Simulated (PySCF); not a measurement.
## Tm(III) with different ligands

Computed with PySCF 2.14.0, PBE0, def2-SVP on the ligands, density fitting, scalar-relativistic core potentials, no spin-orbit coupling, vacuum. The metal has lcecp-1-SVP with ECP58. Each complex is relaxed within the symmetry of a template of the same shape. Distances are means of the shortest metal–ligand contacts, charges and spins Mulliken's; removal energies are rigid, with the ligand's formal charge and no counterpoise, so too large; for an anion taken off a cation in vacuum most of it is the attraction of opposite charges, and multiply charged cations can part far more cheaply with an electron moved from ligand to metal. lcecp potentials hold a fixed number of 4f electrons in the core, out of states, spins and gaps. Ligands: NCS thiocyanate bound by N.

```
     complex     point group  M–first ligand (Å)  charge on M (e)  removal of one first-named ligand (eV)  strongest infrared band, degenerate modes summed (cm⁻¹)  unstable modes (below −25 cm⁻¹)
     [TmF2]+             C2v               1.901             1.64                                   18.03                                                      672                                0
 [Tm(NCS)2]+             C2v               2.042             1.41                                   13.34                                                     2008                                0
 [Tm(CH3)2]+              C2               2.232             1.22                                   16.07                                                      480                                0
  [Tm(SH)2]+  C2, nearly C2v               2.445             1.07                                   14.75                                                      408                                0
[Tm(OCH3)2]+              C2               1.926             1.40                                   16.66                                                        –                         2 (soft)
```

Problem. A further member has point group C2, M–first ligand (Å) 2.113, charge on M (e) 0.85, removal of one first-named ligand (eV) 14.14, unstable modes (below −25 cm⁻¹) 1 (soft). Which complex is it?

Solution. [Tm(BH4)2]+. Other answers can fit too; this one was computed.

Members with unstable modes aren't minima as they stand: saddle points kept by symmetry or, where the modes are soft, flat surfaces and noise. Moved off a saddle point of the template and relaxed again: [Tm(CH3)2]+, [Tm(OCH3)2]+. One start shape was tried for each, so a minimum needn't be the lowest isomer.

Time and hardware: 24 timed runs behind this (inputs of 3 to 11 atoms) took 0.3 s to 2.7 min of wall time each (median 13 s), on 2 threads of various Arm Neoverse and Intel Xeon processors. The hosts were shared with other jobs.
